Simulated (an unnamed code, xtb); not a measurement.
# Isomers of C3H5BO3S in order of energy

3 gas-phase structures of C3H5BO3S, from a drawn sample of its isomers (lower ones may exist). Each was relaxed with GFN2-xTB; where two conformers were screened, the lower at r2SCAN-D4/def2-SVP is listed:

A. `B[C@@H]1OC(=O)O[C@H]1S`, a singlet
B. a singlet given by its coordinates
C. a singlet given by its coordinates

C (Å):

```csv
atom,x (Å),y (Å),z (Å)
C,-0.1575,-0.5756,1.0129
C,0.9981,0.2366,0.4506
C,-0.9607,1.1027,-0.2553
B,-0.0929,-1.9739,1.7110
O,0.3591,1.3166,-0.2078
O,-1.7537,1.8008,-0.7877
O,-1.2782,-0.0467,0.3966
S,-0.3165,-0.3959,2.9167
H,-1.0453,-2.6499,1.7172
H,0.9808,-2.4194,1.8500
H,-1.6511,-0.3875,2.9121
H,1.6818,0.6264,1.2078
H,1.5660,-0.3468,-0.2846
```

Close contacts (Å): C1–C2 1.52, C1–B4 1.56, C1–O7 1.38, C1–S8 1.92, C2–O5 1.42, C3–O5 1.34, C3–O6 1.18, C3–O7 1.36, B4–S8 2.00, C2–H12 1.09, C2–H13 1.10, B4–H9 1.17, B4–H10 1.17, S8–H11 1.33.

B (Å):

```tsv
atom	x (Å)	y (Å)	z (Å)
C	-0.7066	-0.8536	0.5115
C	1.0309	0.2566	-0.4489
C	-0.7000	0.6110	0.9372
B	-0.6188	-1.5044	2.0079
O	0.4814	-0.9273	-0.2921
O	2.0122	0.5141	-1.0575
O	0.2994	1.2276	0.2261
S	-0.2451	0.3973	2.7574
H	-1.6634	-1.7966	2.4548
H	0.3069	-2.1765	2.2588
H	-1.5465	-1.1277	-0.1332
H	-1.6315	1.1737	0.9057
H	1.0773	0.3963	2.5512
```

Close contacts (Å): C1–C3 1.53, C1–B4 1.63, C1–O5 1.44, C2–O5 1.31, C2–O6 1.18, C2–O7 1.39, C3–O7 1.37, C3–S8 1.89, B4–S8 2.08, C1–H11 1.09, C3–H12 1.09, B4–H9 1.17, B4–H10 1.17, S8–H13 1.34.

Question: Estimate their order in r2SCAN-D4/def2-SVP energy at these geometries, lowest first.

Answer: Calculated order at r2SCAN-D4/def2-SVP: C (0.000), B (0.324), A (0.684) eV.

Energies above the lowest of each column, in eV; the last columns are at B3LYP-D3(BJ)/def2-SVP geometries:

| structure | GFN2-xTB | HF/STO-3G | r2SCAN-D4/def2-SVP | B3LYP-D3(BJ)/def2-SVP | CCSD(T)/def2-SVP + ΔMP2/def2-TZVPP |
| --- | --- | --- | --- | --- | --- |
| C | 0.000 | 0.029 | 0.000 | 0.000 | 0.000 |
| B | 0.158 | 0.000 | 0.324 | 0.292 | 0.277 |
| A | 0.579 | 0.595 | 0.684 | 0.551 | 0.525 |

CCSD(T)/def2-SVP + ΔMP2/def2-TZVPP puts C lowest; HF/STO-3G picks B. Flexible structures stand in one conformer each, not always the lowest. ΔMP2 is the change of the MP2 energy from the smaller to the larger basis.

Programs: unnamed code, xtb 6.7.1.

Wall times with 13 atoms in the input: unnamed code (15 runs), 0.88 s to 4.6 min each. They ran on 2 threads of AMD EPYC (Zen 3). The hosts were shared, so the times are rough. The unnamed code was a development build.
